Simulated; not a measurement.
Reactions of C₂HF₃Sn, SMILES `C#[C][Sn]([F])([F])[F]`.

Program: an electronic-structure code. Geometries: PBE0-D4/def2-TZVP. ΔE: electronic, gas phase. CCSD(T)/CBS is the MP2 limit (def2-TZVPP, def2-QZVPP) plus CCSD(T) − MP2 in def2-TZVPP, frozen cores. This one scheme is used for every species, atoms too. Double bonds are as drawn, so ΔE can hold a change between cis and trans. Functionals use def2-TZVPP. Open shells (•) are unrestricted, without spin–orbit coupling. Spin–orbit coupling would lower the free atoms: a little for C, F; strongly for Sn. def2 core potentials past Kr. For Ga, I, Se, Sn outer-core shells are correlated without core-valence functions, so the limit isn't a true one: a few kJ/mol of doubt a bond, and 10 to 20 or more in all where bonds break to atoms. Scalar relativity is left out up to krypton. One conformer a species, not always the lowest.

| reaction | B2PLYP (kJ/mol) | ωB97X-V (kJ/mol) | CCSD(T)/CBS(def2) (kJ/mol) |
| --- | --- | --- | --- |
| `C#[C][Sn]([F])([F])[F]` + H₂S → `[F][Sn]([F])([F])[SH]` + `C#C` | -49 | -48 | -48 |
| `C#[C][Sn]([F])([F])[F]` + HCl → `[F][Sn]([F])([F])[Cl]` + `C#C` | -60 | -61 | -57 |
| `C#[C][Sn]([F])([F])[F]` + `C[SeH]` → `C#C[Se]C` + `[F][SnH]([F])[F]` | 30 | 31 | 38 |
| `C#[C][Sn]([F])([F])[F]` + `[SiH3][GaH2]` → `C#C[SiH2][GaH2]` + `[F][SnH]([F])[F]` | -31 | -30 | -26 |
| `C#[C][Sn]([F])([F])[F]` → F• + `C#[C][Sn]([F])[F]`• | 469 | 483 | 498 |
| `C#[C][Sn]([F])([F])[F]` + HI → `[F][Sn]([F])([F])[I]` + `C#C` | -90 | -89 | -93 |
| `C#[C][Sn]([F])([F])[F]` + `[SiH3]CC[SeH]` → `[F][Sn]([F])([F])[SeH]` + `C#CCC[SiH3]` | -95 | -95 | -91 |
| `C#[C][Sn]([F])([F])[F]` → 2 C• + 3 F• + H• + Sn• | 2773 | 2808 | 2836 |
| `C#[C][Sn]([F])([F])[F]` → `[F][Sn][F]` + `C#CF` | 116 | 134 | 148 |
| `C#[C][Sn]([F])([F])[F]` + `O/C=C\F` → `[OH][Sn]([F])([F])[F]` + `C#C/C=C/F` | -67 | -60 | -63 |

Largest T1 diagnostic: 0.018, for `C#[C][Sn]([F])[F]`•.

Wall-clock times of runs on species here (2 to 13 atoms): PBE0-D4/def2-TZVPP single point (22 runs), 0.2 to 6.5 s each on 2 to 4 threads; CCSD(T)/def2-QZVPP single point (6 runs), 0.95 to 22 s each on 2 to 4 threads, plus one NVIDIA H100 GPU for one of the runs; PBE0-D4/def2-TZVP relaxation (22 runs), 0.6 to 76 s each on 2 to 4 threads; CCSD(T)/def2-TZVPP single point (22 runs), 0.25 s to 6 min each on 2 to 4 threads. They ran on various AMD EPYC, Arm Neoverse and Intel Xeon processors (where recorded). Some hosts and some GPUs were shared, and the program was a development build.
